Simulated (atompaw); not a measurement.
**Building the PAW (atompaw) potential for Am (PBE, scalar-relativistic).**

The input file (atompaw 4.2.0.5):

```
Am 95
GGA-PBE scalarrelativistic loggrid 2001 logderivrange -6 5 276
7 7 6 5 0 0
7 0 1
7 1 0
6 2 0
5 3 7
0 0 0
c
c
c
c
c
v
v
c
c
c
c
v
v
c
c
c
v
c
v
3
2.80 2.35 1.90 2.55
n
n
y
1
n
y
0.9
n
custom polynom vanderbiltortho gaussian
4 0 vpsmatchnc
2.25
2.75
2.80
2.80
2.40
2.80
2.80
1.00
PWSCFOUT
UPFDX 0.0125d0 UPFXMIN -7.d0 UPFZMESH 95.d0
END
```

Command:

```bash
atompaw < Am.input > Am.log
```

Resulting log (summary file):

```
Completed calculations for Am (AE)

 Exchange-correlation type: GGA, Perdew-Burke-Ernzerhof

 Radial integration grid is logarithmic
 r0 =   7.3182042E-05 h =   6.9522940E-03   n =      2001 rmax =   8.0000000E+01

 Scalar relativistic calculation

 AEatom converged in  38 iterations
   nz     =  95.00
   delta  =       5.707394958523E-14

 All Electron Orbital energies:
  n  l      occupancy      energy
  1  0      2.0000000E+00 -9.2364053E+03
  2  0      2.0000000E+00 -1.7487036E+03
  3  0      2.0000000E+00 -4.4634151E+02
  4  0      2.0000000E+00 -1.1614203E+02
  5  0      2.0000000E+00 -2.6416123E+01
  6  0      2.0000000E+00 -4.2012901E+00
  7  0      1.0000000E+00 -6.6397396E-01
  2  1      6.0000000E+00 -1.4342771E+03
  3  1      6.0000000E+00 -3.5980934E+02
  4  1      6.0000000E+00 -8.7938651E+01
  5  1      6.0000000E+00 -1.7566626E+01
  6  1      6.0000000E+00 -2.1459438E+00
  7  1      0.0000000E+00 -3.7356790E-01
  3  2      1.0000000E+01 -2.8884790E+02
  4  2      1.0000000E+01 -6.0968341E+01
  5  2      1.0000000E+01 -8.6299365E+00
  6  2      0.0000000E+00 -4.9453196E-01
  4  3      1.4000000E+01 -3.2847556E+01
  5  3      7.0000000E+00 -6.4720951E-01

 Total energy
   Total                    :   -60780.38742137053487

 ---
 Completed calculations for Am (SC)

 Exchange-correlation type: GGA, Perdew-Burke-Ernzerhof

 Radial integration grid is logarithmic
 r0 =   7.3182042E-05 h =   6.9522940E-03   n =      2001 rmax =   8.0000000E+01

 Scalar relativistic calculation

 SCatom converged in   5 iterations
   nz     =  95.00
   delta  =       7.293003978773E-17

 Valence Electron Orbital energies:
  n  l      occupancy      energy
   6  0      2.0000000E+00 -4.2012901E+00
   7  0      1.0000000E+00 -6.6397396E-01
   6  1      6.0000000E+00 -2.1459438E+00
   7  1      0.0000000E+00 -3.7356789E-01
   6  2      0.0000000E+00 -4.9453196E-01
   5  3      7.0000000E+00 -6.4720951E-01

 Total energy
   Total                    :   -60780.38742136915971
   Valence                  :    -1138.64745267865692

 PAW parameters:
       lmax =            3
         rc =    2.8038563336152569
        irc =         1519
   rc_shape =    2.3565140428373694
    rc_vloc =    1.9128751106996951
    rc_core =    2.5615522964397850
   Vloc: VPS match (norm-conservation) with l= 4;e=   0.0000E+00
   Projector type: polynomial pseudization + Vanderbilt ortho.
   Gaussian compensation charge shape with gausstol =   1.0000E-04

 Number of basis functions     8
 No.   n  nodes  l      Energy         Cp coeff         Occ
  1    6    5    0   -0.4201290E+01  0.3629647E+00  0.2000000E+01
  2    7    6    0   -0.6639740E+00  0.7746627E+01  0.1000000E+01
  3    6    4    1   -0.2145944E+01  0.5665914E+01  0.6000000E+01
  4    7    5    1   -0.3735679E+00  0.7029739E+02  0.0000000E+00
  5    6    3    2   -0.4945320E+00  0.3123612E+02  0.0000000E+00
  6  999    4    2    0.1000000E+01  0.2332532E+00  0.0000000E+00
  7    5    1    3   -0.6472095E+00 -0.4029515E+01  0.7000000E+01
  8  999    2    3    0.9000000E+00 -0.6529553E+01  0.0000000E+00

 Eigenvalues of overlap operator (in the basis of projectors):
    1        6.29568819E-02
    2        3.97148506E-01
    3        1.52220764E+00
    4        1.86133138E+00
    5        5.16254675E+01
    6        1.52898212E+02
    7        8.27763376E+02
    8        4.75061545E+04

 Orbital leakage outside PAW augmentation regions
   orb  is_core?  %out_of_sphere
   1 0    T           0.00
   2 0    T           0.00
   3 0    T           0.00
   4 0    T           0.00
   5 0    T           0.00
   6 0    F           0.63
   7 0    F          77.86
   2 1    T           0.00
   3 1    T          -0.00
   4 1    T          -0.00
   5 1    T           0.00
   6 1    F           5.35
   7 1    F          94.17
   3 2    T           0.00
   4 2    T           0.00
   5 2    T           0.00
   6 2    F          51.08
   4 3    T           0.00
   5 3    F           4.01

 Summary of PAW energies
   Total valence energy     :  -1138.64749563492637
   Smooth energy            :     12.98056764938066
   One center               :  -1151.62806328430702
   Smooth kinetic           :     19.40718293781392
   Vloc energy              :    -34.31354594286221
   Smooth exch-corr         :     -9.28836602712139
   One-center xc            :   -991.41300613400915
```

Note: ghost states, extra bound levels that the all-electron valence spectrum of the same l lacks: s at -185.7 eV, p at -72.7 eV. A true bound ghost makes a file unfit for plane-wave use.

The run took about 12 s on one core of a shared server CPU.
